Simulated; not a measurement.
Au2+, configuration [Xe] 4f14 5d9. Calculated with a radial shooting solver on a logarithmic mesh with Libxc functionals: Dirac Kohn-Sham, PBE, spin-unpolarised, spherical densities, finite nucleus; open shells fill j = l - 1/2 first; Fermi nuclear charge, rms radius 5.4371 fm.

Normalised radial functions P(r) = r R(r) (large component), r in bohr:

r,5p1/2
0.0009812,0.0092
0.001298,0.0123
0.001732,0.0168
0.002309,0.0232
0.003056,0.0321
0.004076,0.0451
0.005436,0.0638
0.00725,0.0902
0.009593,0.1250
0.01279,0.1712
0.01707,0.2253
0.02258,0.2765
0.03012,0.3072
0.04017,0.2818
0.05357,0.1630
0.07088,-0.0514
0.09454,-0.3079
0.1261,-0.4347
0.1668,-0.2594
0.2225,0.2102
0.2968,0.6091
0.3958,0.4713
0.5238,-0.2053
0.6986,-0.9397
0.9317,-1.1730
1.233,-0.8857
1.644,-0.4357
2.193,-0.1383
2.925,-0.0262
3.87,-0.0028
5.162,-0.0001

5p1/2: eigenvalue -93.268 eV, 3 radial nodes at r = 0.0668, 0.198, 0.487 bohr, <r> = 1.00 bohr, 90 % of the charge inside 1.45 bohr.

The run behind this took 0.24 s of wall time on one thread of Intel Xeon Platinum 8259CL. The host was shared, so the time is rough.
